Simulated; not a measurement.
Problem. All-electron atom: Po2+ in [Hg] 6p2. All-electron calculation, Dirac Kohn-Sham, XLYP, spin-unpolarised, spherical densities, finite nucleus; open shells fill j = l - 1/2 first; Fermi nuclear charge, rms radius 5.5628 fm. Program: a radial shooting solver on a logarithmic mesh with Libxc functionals.

Spin-orbit splittings of the eigenvalues, e(l+1/2) - e(l-1/2), with zeta = 2 splitting/(2l+1) and mean radii in bohr:

| shell | occ. | splitting (eV) | zeta (eV) | <r> j=l-1/2 | <r> j=l+1/2 |
|---|---|---|---|---|---|
| 2p | 6 | 2457 | 1638 | 0.05291 | 0.06208 |
| 3p | 6 | 552.0 | 368.0 | 0.1587 | 0.1754 |
| 3d | 10 | 116.6 | 46.63 | 0.1521 | 0.1571 |
| 4p | 6 | 137.0 | 91.31 | 0.3704 | 0.4053 |
| 4d | 10 | ? | ? | 0.4079 | 0.4190 |
| 4f | 14 | 5.979 | 1.708 | 0.4261 | 0.4321 |
| 5p | 6 | 27.20 | 18.14 | 0.8591 | 0.9467 |
| 5d | 10 | 3.459 | 1.384 | 1.150 | 1.189 |
| 6p | 2 | 3.110 | 2.073 | 2.328 | 2.596 |

Estimate the 4d splitting.

Solution. 25.56 eV (zeta = 10.22 eV).

Cost: the run behind this took 0.24 s of wall time on one thread (processor not recorded).
